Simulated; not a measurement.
Reaction (substitution at a C–N bond): `CNC[SiH3]` + `C#CO` → `C#COC[SiH3]` + CH₃NH₂

Gas-phase electronic energies from the program, PBE0-D4/def2-TZVP geometries. CCSD(T)/CBS adds triple-zeta CCSD(T) − MP2 to the extrapolated MP2 energy (def2 sets, frozen cores). This one scheme is used for every species. Functionals use def2-TZVPP. One conformer a species, not always the lowest.

`CNC[SiH3]`:

Cartesian coordinates in Å:
```
C 0.500 -1.555 1.207
N 0.510 -0.217 0.657
C -0.350 -0.064 -0.500
Si -0.274 1.696 -1.165
H 1.115 -1.590 2.109
H -0.509 -1.924 1.457
H 0.935 -2.249 0.482
H 0.252 0.451 1.372
H -1.401 -0.352 -0.315
H 0.007 -0.732 -1.294
H -1.291 1.880 -2.236
H 1.073 2.003 -1.712
H -0.568 2.653 -0.062
```

`C#CO`:

```xyz
5

C    -0.473    0.886    0.480
C    -0.101   -0.143   -0.008
O     0.234   -1.291   -0.522
H    -0.797    1.801    0.911
H     1.136   -1.254   -0.860
```

`C#COC[SiH3]`:

```xyz
11

C    -1.170   -2.326    0.153
C    -1.201   -1.201   -0.264
O    -1.264    0.005   -0.718
C     0.012    0.666   -0.893
Si    0.911    1.040    0.739
H    -1.157   -3.319    0.529
H     0.634    0.065   -1.563
H    -0.228    1.599   -1.406
H     1.352   -0.204    1.414
H     0.012    1.815    1.629
H     2.098    1.861    0.380
```

CH₃NH₂:

Z-matrix (Å, degrees):
```
C
N 1 1.453
H 1 1.092 2 109.4
H 1 1.100 2 115.4 3 -121.6
H 1 1.092 2 109.4 3 116.8
H 2 1.012 1 110.6 3 62.6
H 2 1.012 1 110.6 3 -179.3
```

```json
{"level": "BHLYP-D4", "ΔE (kJ/mol)": "19.7"}
{"level": "r2SCAN0", "ΔE (kJ/mol)": "24.0"}
{"level": "HF/def2-SVP", "ΔE (kJ/mol)": "23.7"}
{"level": "CCSD(T)/def2-TZVPP", "ΔE (kJ/mol)": "22.7"}
```

Task: What does CCSD(T)/CBS give? (Estimate.)

Result: Computed: +22.9 kJ/mol. The listed levels differ from it by -3.2, 1.1, 0.8, -0.2 kJ/mol.

Largest T1 diagnostic among the species: 0.013.

Leaving LDA and LC-ωPBE aside and taking each functional with its dispersion term where it has one, the values, not all of them listed here, spread over 10.3 kJ/mol, from BLYP-D4 to PBE-QIDH. LDA lies +7.3 kJ/mol from PBE without D4. From BLYP to BHLYP (50 % exact exchange), in def2-TZVPP and without D4, ΔE moves by +5.0 kJ/mol. In def2-TZVPP, CCSD(T) changes the Hartree–Fock value by +4.9 kJ/mol (the triples alone add −0.6 kJ/mol) and MP2 changes it by +7.4 kJ/mol.

CCSD(T)/CBS has its own doubt, a few kJ/mol and more with outer-core shells, so smaller differences from it don't rank the levels.

Wall-clock times of runs on species here (5 to 13 atoms): BLYP-D4/def2-TZVPP single point (4 runs), 0.4 to 2.1 s each on 2 to 4 threads; PBE0-D4/def2-TZVPP single point (4 runs), 0.45 to 2.8 s each on 2 to 4 threads; CCSD(T)/def2-SVP single point (4 runs), 0.3 to 4.3 s each on 2 to 4 threads; LC-wPBE/def2-TZVPP single point (3 runs), 0.55 to 2.5 s each on 4 threads; CCSD(T)/def2-TZVPP single point (4 runs), 2.7 s to 2.1 min each on 2 to 4 threads; PBE0-D4/def2-TZVP vibrational analysis (4 runs), 10 s to 2.4 min each on 2 to 4 threads. They ran on AMD EPYC 7B13 or Arm Neoverse V2 (where recorded). Some hosts were shared with other jobs. The program was a development build.
